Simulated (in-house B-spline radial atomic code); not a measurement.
Ionisation energies along the 14-electron series, configuration 1s2 2s2 2p6 3s2 3p1/2(2), as differences of self-consistent energies. Dirac energy differences include first-order Breit, QED and recoil terms. NIST's values go from ground level to ground level; the uncertainty of those that are theory runs from under 0.1 % in few-electron ions to several per cent in heavy many-electron ones. Computed with a radial B-spline atomic code at the basis-set limit: Dirac-Hartree-Fock, jj configuration that fills j = l - 1/2 first, finite nuclei.

A number in brackets counts the electrons of a j subshell.

```
  ion  configuration after  ionisation energy (eV)  IE/(q+1)² (eV)  -ε less Coulomb ΔSCF (eV)  Breit and QED recoil part (eV)  tabulated value (eV)    tabulated kind  computed minus tabulated (eV)
Po70+    [Ne] 3s2 3p1/2(1)                  9051.3          1.7955                    0.65944                         -17.717                  9050  tabulated theory                              1
At71+    [Ne] 3s2 3p1/2(1)                  9326.3          1.7991                    0.66616                         -18.592                  9330  tabulated theory                             -4
Rn72+    [Ne] 3s2 3p1/2(1)                  9606.8          1.8027                    0.67308                         -19.503                  9610  tabulated theory                             -3
Fr73+    [Ne] 3s2 3p1/2(1)                  9892.9          1.8066                    0.68023                         -20.453                  9890  tabulated theory                              3
Ra74+    [Ne] 3s2 3p1/2(1)                 10184.7          1.8106                     0.6876                         -21.443                 10190  tabulated theory                             -5
Ac75+    [Ne] 3s2 3p1/2(1)                 10482.4          1.8148                    0.69522                         -22.475                 10480  tabulated theory                              2
Th76+    [Ne] 3s2 3p1/2(1)                 10786.0          1.8192                    0.70309                         -23.549                 10790  tabulated theory                             -4
Pa77+    [Ne] 3s2 3p1/2(1)                 11095.7          1.8238                    0.71122                          -24.67                 11100  tabulated theory                             -4
 U78+    [Ne] 3s2 3p1/2(1)                 11411.7          1.8285                    0.71963                         -25.837                 11410  tabulated theory                              2
Np79+    [Ne] 3s2 3p1/2(1)                 11734.1          1.8334                    0.72834                         -27.055                 11730  tabulated theory                              4
Pu80+    [Ne] 3s2 3p1/2(1)                 12062.9          1.8386                    0.73734                         -28.322                 12060  tabulated theory                              3
Am81+    [Ne] 3s2 3p1/2(1)                 12398.5          1.8439                    0.74668                         -29.644                 12400  tabulated theory                             -2
Cm82+    [Ne] 3s2 3p1/2(1)                 12740.9          1.8495                    0.75635                         -31.024                 12740  tabulated theory                              1
Bk83+    [Ne] 3s2 3p1/2(1)                 13090.4          1.8552                    0.76637                         -32.461                 13090  tabulated theory                              0
Cf84+    [Ne] 3s2 3p1/2(1)                 13447.1          1.8612                    0.77678                          -33.96                 13450  tabulated theory                             -3
Es85+    [Ne] 3s2 3p1/2(1)                 13811.2          1.8674                    0.78758                         -35.523                 13810  tabulated theory                              1
```

Time and hardware: 32 timed runs behind this took 0.13 to 0.37 s of wall time each (median 0.2 s), on one thread (processor not recorded).
